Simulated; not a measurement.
All-electron atom: the neptunium ion Np3+ in [Hg] 5f4 6p5.5 7p0.5 (fractional occupations, a model configuration). All-electron calculation, Dirac Kohn-Sham, PBE, spin-unpolarised, spherical densities, point nucleus; open shells fill j = l - 1/2 first. Program: a radial shooting solver on a logarithmic mesh with Libxc functionals.

Unscreened Slater integrals over Kohn-Sham orbitals (cm^-1). Large and small components are both included. Empty in this configuration: 5f7/2.

F0(7p1/2,7p1/2): 53607
F0(7p1/2,5f5/2): 67632
G2(7p1/2,5f5/2): 4513.3
F0(7p1/2,6p3/2): 65143
G2(7p1/2,6p3/2): 5529.1
F0(7p1/2,6p1/2): 66251
G0(7p1/2,6p1/2): 3441.0
F0(7p1/2,5f7/2): 67467
G4(7p1/2,5f7/2): 4261.3
F0(5f5/2,5f5/2): 151130
F2(5f5/2,5f5/2): 74828
F4(5f5/2,5f5/2): 48593
F0(5f5/2,6p3/2): 122880
F2(5f5/2,6p3/2): 55380
G2(5f5/2,6p3/2): 37299
G4(5f5/2,6p3/2): 27537
F0(5f5/2,6p1/2): 133930
G2(5f5/2,6p1/2): 48715
F0(5f5/2,5f7/2): 149360
F2(5f5/2,5f7/2): 73885
F4(5f5/2,5f7/2): 47951
G2(5f5/2,5f7/2): 73806
G4(5f5/2,5f7/2): 47909
G6(5f5/2,5f7/2): 35047
F0(6p3/2,6p3/2): 109910
F2(6p3/2,6p3/2): 60444
F0(6p3/2,6p1/2): 116290
G2(6p3/2,6p1/2): 60259
F0(6p3/2,5f7/2): 122040
F2(6p3/2,5f7/2): 55696
G2(6p3/2,5f7/2): 38458
G4(6p3/2,5f7/2): 28245
F0(6p1/2,6p1/2): 124550
F0(6p1/2,5f7/2): 132820
G4(6p1/2,5f7/2): 35657
F0(5f7/2,5f7/2): 147650
F2(5f7/2,5f7/2): 73019
F4(5f7/2,5f7/2): 47371
F6(5f7/2,5f7/2): 34644

Cost: the run behind this needed 0.23 s (wall time) on one thread of Arm Neoverse V2. The host was shared with other jobs.
